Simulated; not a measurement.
C3H5BCl2, SMILES `C=CCB(Cl)Cl`, relaxed with RKS PBE0-D4/def2-TZVP in the Gaussian-basis code of the program from a PBE-D4/def2-SVP geometry. The force threshold is 0.005 eV/Å; the program also tests the step.

The species carries charge 0 and has multiplicity 1.

Start:

```xyz
11

C     0.360   -1.525   -0.906
C     0.439   -0.190   -0.758
C     0.535    0.533    0.569
B    -0.926    1.046    0.857
Cl   -2.006    0.160    1.932
Cl   -1.557    2.476    0.037
H     0.262   -1.984   -1.902
H     0.399   -2.206   -0.039
H     0.375    0.457   -1.651
H     1.240    1.387    0.494
H     0.878   -0.154    1.367
```

(1) How much energy does the relaxation release, and in how many steps? (Estimate.)

(2) Which bonds change most? (Estimate.)

(3) Give the relaxed structure. (Estimate.)

Results:

(1) Computed: 1.14 kcal/mol, in 10 steps, 2 of them rejected.

(2) The calculation gave: C1–C2 from 1.345 to 1.326 Å; C2–H9 from 1.105 to 1.087 Å; C1–H8 from 1.103 to 1.085 Å; C1–H7 from 1.101 to 1.083 Å.

(3) Computed: 
```xyz
11

C     0.413   -1.522   -0.923
C     0.406   -0.206   -0.766
C     0.486    0.496    0.560
B    -0.935    1.071    0.871
Cl   -2.006    0.282    2.002
Cl   -1.518    2.495    0.037
H     0.334   -1.971   -1.906
H     0.505   -2.196   -0.077
H     0.303    0.436   -1.638
H     1.209    1.316    0.502
H     0.803   -0.200    1.338
```

Wall times of runs on this molecule (11 atoms): PBE0-D4/def2-SVP single point, 1.3 s; PBE0-D4/def2-TZVP relaxation, 47 s; PBE0-D4/def2-TZVP vibrational analysis, 3.2 min. They ran on 4 threads of Arm Neoverse V2. The hosts were shared, so the times are rough. The program was a development build.
